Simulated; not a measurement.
Two isomers of C2H5NSi: A = `C1=NC[SiH2]1`, B = `[SiH3]C1=NC1`.

Gas-phase electronic energies from the program, PBE0-D4/def2-TZVP geometries. CCSD(T)/CBS is the MP2 limit (def2-TZVPP, def2-QZVPP) plus CCSD(T) − MP2 in def2-TZVPP, frozen cores. Functionals use def2-TZVPP. B3LYP here is the variant with VWN-RPA as its local correlation; programs differ in this.

(1) Which isomer does CCSD(T)/CBS put lower? Give the gap. (Best estimate.)

(2) Give E(B) − E(A) in kcal/mol with PBE0-D4, LDA (SPW92), BLYP-D4, MP2/def2-TZVPP, ωB97M-V, B3LYP, CCSD(T)/def2-SVP. (Best estimate.)

(3) Does the order hold for the free energy at 298.15 K (harmonic terms from PBE0-D4)? (An estimate is asked.)

Largest T1 diagnostic: 0.013.

Results:

(1) Computed: A, by 14.9 kcal/mol.

(2) The calculation gave: PBE0-D4 15.1, LDA (SPW92) 17.8, BLYP-D4 13.0, MP2/def2-TZVPP 12.9, ωB97M-V 14.8, B3LYP 13.2, CCSD(T)/def2-SVP 10.2. None reverses the order clearly.

(3) Computed: Yes: G(B) − G(A) = +12.0 kcal/mol.

From r2SCAN to r2SCAN0 (25 % exact exchange), in def2-TZVPP and without D4, E(B) − E(A) moves by +0.8 kcal/mol. At CCSD(T), def2-SVP lies −4.7 kcal/mol from the extrapolated value and def2-TZVPP −0.8 kcal/mol.

Wall times of runs on species here (9 atoms): BLYP-D4/def2-TZVPP single point (2 runs), 1.2 to 2.4 s each; PBE0-D4/def2-TZVP vibrational analysis (2 runs), 68 s to 2.2 min each. They ran on 2 threads of Arm Neoverse V1 or Intel Xeon 6975P-C. The hosts were shared, and the program was a development build.
